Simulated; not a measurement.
Species: No II. Configuration: [Xe] 4f14 5d10 5f14 6s1 6p6 7s2 (not the ground configuration).

Method: Dirac Kohn-Sham, PBE, spin-unpolarised, spherical densities, finite nucleus; Fermi nuclear charge, rms radius 5.9 fm (estimated from 0.836 A^(1/3) + 0.57 fm); computed with a radial shooting solver on a logarithmic mesh with Libxc functionals.

Energy parts (hartree):
| part | energy |
|---|---|
| total | -36757.1689 |
| kinetic | 48004.8900 |
| electron-nucleus | -97648.7146 |
| Hartree | 13469.4516 |
| exchange-correlation | -582.7959 |

Orbitals (lengths in bohr, moments of r in powers of bohr; <r^-3> diverges for s and p1/2):
| orbital | occ. | eigenvalue (hartree) | <r^2> | <1/r> | <r^-3> | <r> |
|---|---|---|---|---|---|---|
| 1s1/2 | 2 | -5493.332 | 0.0001930 | 149.4 | - | 0.01162 |
| 2s1/2 | 2 | -1068.977 | 0.002789 | 38.79 | - | 0.04784 |
| 2p1/2 | 2 | -1036.422 | 0.001866 | 38.91 | - | 0.03804 |
| 2p3/2 | 4 | -798.0598 | 0.003019 | 25.71 | 51770 | 0.04974 |
| 3s1/2 | 2 | -278.5941 | 0.01816 | 13.91 | - | 0.1253 |
| 3p1/2 | 2 | -263.2531 | 0.01609 | 13.85 | - | 0.1169 |
| 3p3/2 | 4 | -206.8701 | 0.02209 | 10.34 | 13450 | 0.1377 |
| 3d3/2 | 4 | -182.7610 | 0.01635 | 10.24 | 2419 | 0.1180 |
| 3d5/2 | 6 | -172.1017 | 0.01792 | 9.622 | 1739 | 0.1240 |
| 4s1/2 | 2 | -75.25835 | 0.08252 | 5.963 | - | 0.2700 |
| 4p1/2 | 2 | -68.03390 | 0.08109 | 5.863 | - | 0.2666 |
| 4p3/2 | 4 | -52.59351 | 0.1064 | 4.663 | 3757 | 0.3060 |
| 4d3/2 | 4 | -41.21700 | 0.1031 | 4.491 | 648.3 | 0.2991 |
| 4d5/2 | 6 | -38.50866 | 0.1107 | 4.271 | 451.6 | 0.3103 |
| 4f5/2 | 6 | -23.51605 | 0.09901 | 4.038 | 118.3 | 0.2921 |
| 4f7/2 | 8 | -22.75489 | 0.1025 | 3.956 | 109.0 | 0.2974 |
| 5s1/2 | 2 | -17.71371 | 0.3342 | 2.716 | - | 0.5465 |
| 5p1/2 | 2 | -14.68332 | 0.3542 | 2.606 | - | 0.5613 |
| 5p3/2 | 4 | -10.62187 | 0.4657 | 2.142 | 980.3 | 0.6439 |
| 5d3/2 | 4 | -6.19306 | 0.5578 | 1.923 | 146.0 | 0.7007 |
| 5d5/2 | 6 | -5.59724 | 0.6033 | 1.833 | 99.45 | 0.7287 |
| 6s1/2 | 1 | -2.78175 | 1.612 | 1.128 | - | 1.201 |
| 6p1/2 | 2 | -1.86342 | 1.991 | 1.006 | - | 1.330 |
| 6p3/2 | 4 | -1.22863 | 2.911 | 0.8038 | 140.4 | 1.606 |
| 5f5/2 | 6 | -0.71950 | 1.243 | 1.323 | 14.50 | 1.010 |
| 5f7/2 | 8 | -0.63111 | 1.342 | 1.280 | 12.87 | 1.046 |
| 7s1/2 | 2 | -0.41641 | 11.65 | 0.3900 | - | 3.222 |

The highest occupied level is 7s1/2 at -11.331 eV. The electron density at the nucleus is 1.449e+07 e/bohr^3. Summed over all electrons, <r^2> = 71.41 bohr^2, which gives a Langevin (diamagnetic) susceptibility term of -56.6 x 10^-6 cm^3/mol.

Run time: the calculation behind this took 0.22 s (wall time) on one thread (processor not recorded).
